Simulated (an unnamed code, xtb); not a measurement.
PBE against PBE0 for Al2(mu-F)2Br4, multiplicity 1. Each level is taken at its own relaxed geometries (xtb for GFN2-xTB; the unnamed code for the rest; where no basis is named, def2-SVP; DFT functionals carry a dispersion term only where D3 is named).

The structure compared is the lowest at PBE0 among those that both levels reach and that pass the checks made (modes over 15 cm⁻¹, clear bonding, no singlet with degenerate open orbitals and, where defined, T1 under 0.022 for singlets or 0.03 for open shells and <S²> within 0.1 of the pure value). Its geometry at PBE:

```xyz
8

Al    -0.0979     1.0609    -0.9396
Al     0.0980    -1.0606     0.9399
F     -1.1237     0.1909     0.3325
Br     0.4545     3.1245    -0.2516
Br    -0.7949     0.5586    -3.0129
F      1.1243    -0.1896    -0.3311
Br     0.7948    -0.5618     3.0142
Br    -0.4551    -3.1229     0.2486
```
Charge 0, spin multiplicity 1.

| quantity | GFN2-xTB | PBE | PBE0 |
|---|---|---|---|
| mean Br–Al bond (Å) | 2.225 | 2.244 | … |
| mean F–Al bond (Å) | 1.853 | 1.851 | … |
| highest mode (cm⁻¹) | 613 | 616 | … |
| harmonic zero-point energy (kcal/mol) | 6.28 | 7.28 | … |

Question: Estimate the withheld PBE0 values from the levels shown.

Answer: 
- mean Br–Al bond (Å), PBE0: 2.228
- mean F–Al bond (Å), PBE0: 1.832
- highest mode (cm⁻¹), PBE0: 641
- harmonic zero-point energy (kcal/mol), PBE0: 7.58

PBE − PBE0: mean Br–Al bond (Å) +0.016; mean F–Al bond (Å) +0.019; highest mode (cm⁻¹) -26; harmonic zero-point energy (kcal/mol) -0.30.

The ab initio and DFT runs are restricted. PBE started from a stationary point reached with GFN2-xTB; PBE0 started from a stationary point reached with GFN2-xTB. Only some starts were tried; other isomers or loose complexes may lie lower. Modes are matched by rank, not by symmetry. 

PBE0 is itself an approximate functional, so these are differences between two approximations. Differences are taken before rounding.
Bonds are judged by distance (1.2 times the sum of covalent radii, 1.32 for bridging hydrogen, 1.5 where pieces are held stiffly; atoms across a flat four-ring of two O, N, S or halogen bridges, and doubly bridged s-block atoms, are not joined).
